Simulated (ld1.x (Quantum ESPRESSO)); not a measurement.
**Building the RRKJ potential for zirconium (Zr) (LDA (PZ), fully relativistic).**

```
Element                 : zirconium (Zr)
Generator               : ld1.x (Quantum ESPRESSO) 7.5
Type                    : norm-conserving RRKJ (Kleinman–Bylander form)
Functional              : LDA (PZ)
Relativity              : fully relativistic
Frozen core             : [Ar] 3d10 4s2
Valence charge          : 10
Reference configuration : 4p6 4d2 5s1 5p0 (charge +1)
Partial waves           : 5s (bound): rc 2.25 bohr; 4d (bound): rc 1.70 bohr; 4p (bound): rc 2.35 bohr
Local potential         : the p channel
Core correction         : Bessel-smoothed model core, default radius (core density twice the valence density)
rho0                    : 0.005
```

Open shells are filled in proportion to 2j + 1 (rel_dist='average').

(1) Does the generator finish with these settings?

## Answers

(1) No. ld1.x (Quantum ESPRESSO) 7.5 stopped with "compute_chi: n is too large": the Bessel-function wave could not be built (negative determinant in compute_phi), and the routine for χ then failed on it.

The calculation behind this lasted 0.16 s of wall time on one thread (processor not recorded).
